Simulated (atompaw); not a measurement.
## Building the PAW (atompaw) potential for fermium (Fm) (PBEsol, scalar-relativistic).

atompaw 4.2.0.5 input, output lines left out:

```
Fm 100
GGA-PBESOL scalarrelativistic loggrid 2001 logderivrange -7 5 301
7 7 6 5 0 0
7 1 0
6 2 1
5 3 11
0 0 0
c
c
c
c
c
v
v
c
c
c
c
v
v
c
c
c
v
c
c
2
3.00 2.55 2.55 3.00
n
n
y
0.95
n
custom rrkj vanderbiltortho sinc
bessel
1.40
1.80
2.55
3.00
3.00
3.00
```

- Cutoffs needed: 18 Ry and 40 Ry (the cutoffs (Ry, on a coarse ladder) from which the occupation-weighted sum of valence levels, in a spherical-Bessel basis at the reference potential, stays within 10 and 1 mRy of its value at 400 Ry)
- Ghost test: no extra level below or beside the all-electron valence levels (s, p, d, f tested) (spherical-Bessel basis up to 400 Ry, 20 bohr box)
- Lowest eigenvalue of the overlap operator: 0.26 (s channel)
- Overlap eigenvalues printed by atompaw (projector basis): 0.0472, 0.221, 0.828, 12, 18.4, 214
- Share of each valence orbital outside the PAW sphere: 6s 0 %, 7s 65 %, 6p 2 %, 7p 94 %, 6d 46 %

Cost: the atompaw run behind this needed 21 s (wall time) on one thread of AMD EPYC 7R43. Launch command: `atompaw < Fm.input > Fm.log`. The machine was shared with other jobs, which can slow a run.
